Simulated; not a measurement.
Results of a calculation; reference values are marked as such.
Question: These are the eigenvalues of the occupied orbitals of an atom or ion with whole-number occupations (hartree). Level of theory: scalar-relativistic Kohn-Sham, PBEsol, spin-unpolarised, spherical densities, finite nucleus; Fermi nuclear charge, rms radius of each element as measured or else 0.836 A^(1/3) + 0.57 fm (a radial shooting solver on a logarithmic mesh with Libxc functionals).

| orbital | eigenvalue |
|---|---|
| 1s | -3522.633 |
| 2s | -639.6193 |
| 2p | -544.4847 |
| 3s | -156.9067 |
| 3p | -129.9020 |
| 3d | -103.5392 |
| 4s | -37.79476 |
| 4p | -28.94558 |
| 4d | -19.07280 |
| 4f | -8.26925 |
| 5s | -7.96149 |
| 5p | -5.40375 |
| 5d | -2.55887 |
| 6s | -1.74100 |
| 6p | -1.18997 |

Which element is it, and in what charge state? The configuration may be excited.

Answer: Z = 85, astatine, charge +3: At3+ in [Hg] 6p2. The list shows which subshells hold electrons but not how many an open one holds; the 1s level, -3522.6 hartree, gives Z - s = 83.9 by -(Z - s)^2/2, which with screening and relativity narrows Z to a few neighbours, and the depths of the outer levels then fix element, charge and occupations together.

Run time: the calculation behind this needed 0.16 s on one thread (processor not recorded).
